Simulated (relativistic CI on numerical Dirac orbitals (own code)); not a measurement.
**What each ingredient does to the levels of Pa¹⁶⁺**

Base calculation: Dirac-Coulomb-Breit CI, separate exchange-only KLI orbitals for each configuration, QED by a radiative potential, unscaled Slater integrals.

Configurations in the expansion (outside the closed core [Kr] 4d10): 4f14.5s2.5p6.5d7, 4f14.5s2.5p6.5d6.5f, 4f14.5s2.5p5.5d8, 4f14.5s2.5p6.5d6.6s, 4f14.5s2.5p6.5d6.5g, 4f14.5s2.5p6.5d6.6p, 4f14.5s.5p6.5d8, 4f14.5s2.5p5.5d7.5f, 4f14.5s2.5p6.5d5.5f.6s, 4f14.5s2.5p6.5d5.6s.6p, 4f14.5s2.5p6.5d6.6d, 4f14.5s2.5p5.5d7.5g, 4f14.5s.5p6.5d7.5f, 4f14.5s2.5p6.5d6.7s, 4f14.5s2.5p5.5d7.6s, 4f14.5s2.5p6.5d6.6f, 4f14.5s2.5p6.5d6.7p, 4f14.5s2.5p6.5d6.8s, 4f14.5s2.5p6.5d6.7f, 4f13.5s2.5p6.5d8, 4f14.5p6.5d8.6p, 4f14.5s2.5p6.5d5.6s2, 4f14.5s2.5p6.5d4.5f.6s2, 4f14.5s2.5p6.5d4.5g.6s2, 4f14.5s2.5p6.5d4.6s2.6p, 4f14.5p6.5d9, 4f14.5p5.5d10, 4f14.5p6.5d8.6s, 4f14.5p5.5d9.6s. Double excitations out of closed p, d and f shells are left out; levels of such configurations are missing from the list, as are those of other unlisted configurations, and high levels can miss mixing partners. These lack a partner that the ground configuration has and come out too high: 4f14.5s2.5p5.5d7.5f, 4f14.5s2.5p5.5d7.5g, 4f13.5s2.5p6.5d8.

Variants: (1) configuration mixing switched off. Shifts of the energy above 4f14.5s2.5p6.5d7 4F_9/2, in cm⁻¹, for the lowest level and the first level of each name with at least 55 % of one term (blank where a level changes its place among those of its configuration and J or its character, or is not in the variant):

```
                      Level    Base    Δ(1)
    4f14.5s2.5p6.5d7 4F_9/2       0       0
    4f14.5s2.5p6.5d7 4F_7/2   62162    -958
    4f14.5s2.5p6.5d7 4P_5/2   80973    -373
   4f14.5s2.5p6.5d7 2H_11/2   90030   +1217
    4f14.5s2.5p6.5d7 2F_5/2  109466   +1094
    4f14.5s2.5p6.5d7 2D_3/2  137594   -1136
    4f14.5s2.5p6.5d7 2F_7/2  162137     +44
 4f14.5s2.5p6.5d6.6s 6D_7/2  742808  -19743
4f14.5s2.5p6.5d6.6s 4H_13/2  768343  -19651
  4f14.5s2.5p5.5d8 4G°_11/2  821521    -365
```

At this charge energies of transitions that change n are usually good to better than 1 %, and those within a shell (Δn = 0) to a few per cent. Terms inside the open d or f shell come out 10 to 20 % too wide with unscaled integrals.

Ionisation energy from the two ground configurations alone: base 369.054 eV. The NIST ASD value (theoretical) is 369 eV.

LS names give the leading component of a level, which can be under half, so a name can repeat, a term be missing and a line seem to break the LS rules.

Of two timed runs behind this, the shorter took 13 s of wall time and the longer 14 s, on one thread of Intel Xeon Platinum 8259CL (Skylake/Cascade Lake). The hosts were shared, so the times are rough.
